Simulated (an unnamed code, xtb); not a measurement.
**Relative energy of two structures of CH2NaPSn**

Structure a is a singlet given by its coordinates and structure b is a singlet given by its coordinates. Both are isolated molecules in the gas phase, relaxed with B3LYP-D3(BJ)/def2-SVP.

a (Å):

```xyz
6

C     0.5510    0.3128    0.2637
Na   -1.3408   -1.3339   -0.0086
P    -0.4357    0.6710   -1.3713
Sn    1.4281    2.1165   -0.8840
H     0.1417    0.5995    1.2454
H     1.2586   -0.5293    0.3242
```

Close contacts (Å): C1–Na2 2.52, C1–P3 1.94, C1–Sn4 2.31, Na2–P3 2.59, P3–Sn4 2.41, C1–H5 1.10, C1–H6 1.10.

b (Å):

```yaml
atoms:
  - { symbol: C, position_ang: [-1.2448, 1.9108, -0.4958] }
  - { symbol: Na, position_ang: [-0.6709, -0.4214, 0.2946] }
  - { symbol: P, position_ang: [-0.4133, 3.5458, -0.6362] }
  - { symbol: Sn, position_ang: [1.1455, 1.9819, 0.2860] }
  - { symbol: H, position_ang: [-1.5082, 1.4265, -1.4510] }
  - { symbol: H, position_ang: [-2.0717, 1.8577, 0.2320] }
```

Close contacts (Å): C1–Na2 2.53, C1–P3 1.84, Na2–Sn4 3.01, P3–Sn4 2.39, C1–H5 1.10, C1–H6 1.10.

**Question.** Estimate which is lower in electronic energy at CCSD(T)/def2-TZVP, and by roughly how much.

**Answer.** The CCSD(T)/def2-TZVP calculation puts structure a lower, by 2.4 kcal/mol.

The same difference at several levels:

```json
{"level": "B3LYP-D3(BJ)/def2-SVP", "geometry": "B3LYP-D3(BJ)/def2-SVP", "E(b) − E(a) (kcal/mol)": "+2.0", "departure from the last row (kcal/mol)": "−0.4", "job, with rough time for the two": "optimisation, 41 s"}
{"level": "HF/def2-TZVP", "geometry": "B3LYP-D3(BJ)/def2-SVP", "E(b) − E(a) (kcal/mol)": "+8.0", "departure from the last row (kcal/mol)": "+5.6", "job, with rough time for the two": "part of the CCSD(T) run"}
{"level": "MP2/def2-TZVP", "geometry": "B3LYP-D3(BJ)/def2-SVP", "E(b) − E(a) (kcal/mol)": "+1.1", "departure from the last row (kcal/mol)": "−1.3", "job, with rough time for the two": "part of the CCSD(T) run"}
{"level": "CCSD(T)/def2-TZVP", "geometry": "B3LYP-D3(BJ)/def2-SVP", "E(b) − E(a) (kcal/mol)": "+2.4", "departure from the last row (kcal/mol)": "", "job, with rough time for the two": "single point, 2.3 min"}
```

None of the levels shown reverses the order. The largest departure from CCSD(T)/def2-TZVP is that of HF/def2-TZVP, 5.6 kcal/mol. Levels run at GFN2-xTB geometries aren't shown.

With harmonic frequencies from B3LYP-D3(BJ)/def2-SVP (ideal gas, rigid rotor, one conformer each, 298.15 K, 1 atm): on the last row, ΔE + ΔZPE = +2.4 kcal/mol. A mode under 50 cm⁻¹ makes harmonic enthalpies and free energies unreliable, so none is given.

The T1 diagnostic of structures a and b is large, so the coupled-cluster value is less sure. The correlated steps freeze 11 core orbitals; the filled d shell of Sn is correlated; the last core shell of Na is correlated, in a basis made for valence electrons. Atoms past krypton carry core potentials in the def2 sets and no spin–orbit term is included. Run with the unnamed code; the last row on 2 threads of Arm Neoverse V2 on a shared host.
